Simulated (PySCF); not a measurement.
# Functional dependence of a UV spectrum

Compound: C3H8OSi.
Z-matrix (Å and degrees, PBE0-D3(BJ)/def2-SVP geometry), rows numbered from 1:
```
C 
C   1  1.3399
C   2  1.4923  1  124.75
O   2  1.3577  1  123.89  3   179.85
Si  4  1.6801  2  126.98  1    -1.92
H   1  1.0899  2  120.25  3     0.14
H   1  1.0931  2  122.34  3   179.97
H   3  1.1014  2  109.91  1  -122.06
H   3  1.1019  2  109.82  1   120.54
H   3  1.0970  2  111.70  1    -0.71
H   5  1.4933  4  110.68  2   -58.62
H   5  1.4861  4  105.13  2  -177.94
H   5  1.4932  4  110.64  2    62.65
```

Linear-response calculations in the def2-SVPD basis (PySCF; singlets by full response, triplets Tamm–Dancoff, core orbitals frozen in the response; HF means time-dependent Hartree–Fock). 'Strongest' is the level of largest summed f among the singlets computed (10 roots, of which the last may lack a degenerate partner); it can jump between rows when another state enters that window. S1 is the lowest singlet of each run and needn't be the same state throughout; f(S1) is that of one state. One conformer (not necessarily the lowest) at the PBE0-D3(BJ)/def2-SVP geometry, without solvent, vibrations or thermal averaging.

```
functional                               kind  S1 (eV)  f(S1)  strongest (eV)  T1 (eV)  HOMO (eV)  gap (eV)  ionisation energy, ΔSCF (eV)
       LDA                                LDA     4.96  0.001            6.32     4.56      -5.80      4.93                          9.00
       PBE                                GGA     5.01  0.000            6.32     4.35      -5.63      4.98                          8.76
     B3LYP  global hybrid, 20% exact exchange     5.61  0.001            6.69     4.36      -6.58      6.55                          8.89
      PBE0  global hybrid, 25% exact exchange     5.78  0.002            6.81     4.29      -6.79      6.98                          8.83
 BHandHLYP  global hybrid, 50% exact exchange     6.36  0.006            7.03     4.27      -7.82      8.76                          8.77
 CAM-B3LYP             range-separated hybrid     6.20  0.005            6.88     4.32      -8.12      9.20                          8.94
   wB97X-D             range-separated hybrid     6.33  0.007            6.90     4.44      -8.64     10.57                          8.88
   LC-wPBE             range-separated hybrid     6.87  0.009            7.01     4.18      -9.48     11.69                          8.96
        HF                       Hartree–Fock     7.15  0.027            7.31     3.89      -9.36     11.78                   not settled
```

S1 runs from 4.96 eV (LDA) to 7.15 eV (HF), a spread of 2.19 eV, while the orbital gap spreads over 6.9 eV. Along PBE (0%), B3LYP (20%), PBE0 (25%), BHandHLYP (50%), HF (100%) S1 rises with the share of exact exchange. −ε(HOMO) comes closest to its own ΔSCF ionisation energy with wB97X-D (-0.24 eV) and misses most with LDA (-3.20 eV). 'Not settled' means that the ion's SCF failed to converge or may have ended in another state than the lowest.

Timing: 9 timed runs behind this (inputs of 13 atoms) took 9.6 to 54 s of wall time each (median 38 s), on one thread of Arm Neoverse V1. Of these: TDDFT HF/def2-SVPD, 9.6 s; TDDFT PBE0/def2-SVPD, 37 s; TDDFT B3LYP/def2-SVPD, 38 s; TDDFT wB97X-D/def2-SVPD, 40 s; TDDFT CAM-B3LYP/def2-SVPD, 43 s; TDDFT LC-wPBE/def2-SVPD, 54 s. Each time covers all that its run computed. The hosts were shared, so the times are rough.
